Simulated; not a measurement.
Input:

Input:
```yaml
crystal:
  periodic: [false, false, false]
  atoms:
    - {symbol: Ge, position_ang: [-0.00111275, 0.00073862, 0.04560348]}
    - {symbol: H, position_ang: [0.02372375, -1.36442459, -0.70760372]}
    - {symbol: H, position_ang: [0.01188437, 1.34078877, -0.75170776]}
basis:
  gaussian:
    orbitals: def2-TZVPD
hamiltonian:
  xc: {name: BHLYP}
total_charge: 1
magnetization: {spin_polarized: true, initial_magnetization: 1}
output: {forces: true}
```

**Question.** What final total energy does it print?

**Answer.** -2077.79717 Eh (BHLYP/def2-TZVPD). The basis has 72 functions.
